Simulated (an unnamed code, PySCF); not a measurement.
Gas-phase reaction R1 + 2 R2 → P1, each structure at its B3LYP-D3(BJ)/def2-TZVP stationary point, reached from a drawn start (curvature not checked).
R1: O2Ti (SMILES [O]=[Ti]=[O]), charge 0, multiplicity 1.
P1: H4O4Ti (SMILES [OH][Ti]([OH])([OH])[OH]), charge 0, multiplicity 1.
R2: H2O (SMILES O), charge 0, multiplicity 1.

P less R. No zero-point or thermal terms; no spin–orbit coupling. One arrangement of each flexible species, with no search for the lowest.

Frozen-core correlation throughout. CBS(a, b) extrapolates the correlation energy as X⁻³ and adds the Hartree–Fock energy of set b.

Programs: unnamed code (Gaussian orbitals); PySCF for M06-2X. Each number belongs to the level named beside it.

Q: What reaction energy does HF/def2-SVP give?

A: -6.58 eV

Q: Predict the reaction energy from MP2/CBS(def2-TZVPP, def2-QZVPP) + ΔCCSD(T)/def2-TZVPP.

A: -5.07 eV

Q: What reaction energy does M06-2X/def2-TZVPP give?

A: -5.97 eV

The unnamed code is a quantum-chemistry and plane-wave program.
